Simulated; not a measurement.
These are the eigenvalues of the occupied orbitals of an atom or ion with whole-number occupations (hartree). Method: scalar-relativistic Kohn-Sham, PBEsol, spin-unpolarised, spherical densities, finite nucleus; Fermi nuclear charge, rms radius of each element as measured or else 0.836 A^(1/3) + 0.57 fm; computed with a radial shooting solver on a logarithmic mesh with Libxc functionals.

orbital  eigenvalue
1s        -5938.230
2s        -1172.244
2p        -919.0451
3s        -308.3466
3p        -240.0464
3d        -192.6426
4s        -84.76598
4p        -62.59109
4d        -44.52865
4f        -26.86066
5s        -20.56318
5p        -13.32954
5d         -6.98125
6s         -3.40705
6p         -1.67848
5f         -1.18746
7s         -0.49335
6d         -0.39352

Which element is it, and in what charge state? The configuration may be excited.

Answer. Z = 105, dubnium, charge +1: Db+ in [Rn] 5f14 6d2 7s2. The list shows which subshells hold electrons but not how many an open one holds; the 1s level, -5938.2 hartree, gives Z - s = 109.0 by -(Z - s)^2/2, which with screening and relativity narrows Z to a few neighbours, and the depths of the outer levels then fix element, charge and occupations together.

Run time: the run behind this needed 0.29 s (wall time) on one thread (processor not recorded).
